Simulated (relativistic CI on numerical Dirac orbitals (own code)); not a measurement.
## Slater and spin-orbit integrals, Ts LXX

These numbers are calculated, not measured: Dirac-Coulomb-Breit CI, separate exchange-only KLI orbitals for each configuration, model QED (radiative potential, 1s self-energy scaled to tabulated hydrogen-like ionisation energies up to Z = 110 and extrapolated), unscaled Slater integrals (own radial code, finite nucleus).

Slater integrals F^k, G^k are unscaled and averaged over j, outside the closed core [Ar] 3d10; ζ comes from projecting the Hamiltonian with its Breit term on Σ l·s of the shell.

- 4s²4p⁶4d¹⁰4f²: F^2(4f,4f) = 514490, F^4(4f,4f) = 338920, F^6(4f,4f) = 249060, ζ(4f) = 133460 cm⁻¹; <r>(4f) = 0.2088, <r^2>(4f) = 0.04925 (bohr units).
- 4s²4p⁶4d⁹4f³: ζ(4d) = 587520, F^2(4f,4f) = 513910, F^4(4f,4f) = 338510, F^6(4f,4f) = 248760, F^2(4d,4f) = 439540, F^4(4d,4f) = 284160, G^1(4d,4f) = 422080, G^3(4d,4f) = 298870, G^5(4d,4f) = 221980, ζ(4f) = 132820 cm⁻¹; <r>(4d) = 0.2282, <r^2>(4d) = 0.05978, <r>(4f) = 0.209, <r^2>(4f) = 0.04934 (bohr units).
- 4s²4p⁶4d¹⁰4f5s: ζ(4f) = 134850, G^3(4f,5s) = 73148 cm⁻¹; <r>(4f) = 0.2081, <r^2>(4f) = 0.04888, <r>(5s) = 0.3548, <r^2>(5s) = 0.1412 (bohr units).

Averages of the first 10 configurations, taken without configuration mixing, which lowers the lowest level and can move excited configurations by several eV; other configurations of the list can lie among them:

```
 Configuration  Parity  States  Average energy above the lowest level (eV)
 4s²4p⁶4d¹⁰4f²    even      91                                        72.4
  4s²4p⁶4d⁹4f³     odd    3640                                       615.6
4s²4p⁶4d¹⁰4f5s     odd      28                                       893.9
 4s²4p⁵4d¹⁰4f³    even    2184                                      1492.0
 4s²4p⁶4d¹⁰5s²    even       1                                      1736.5
4s²4p⁶4d¹⁰4f5p    even      84                                      1330.7
4s²4p⁶4d⁹4f²5s    even    1820                                      1431.1
  4s4p⁶4d¹⁰4f³     odd     728                                      2497.4
4s²4p⁶4d¹⁰5s5p     odd      12                                      2168.3
4s²4p⁶4d⁹4f5s²     odd     140                                      2267.6
```

The run behind this took 2.3 s of wall time on one thread (processor not recorded).
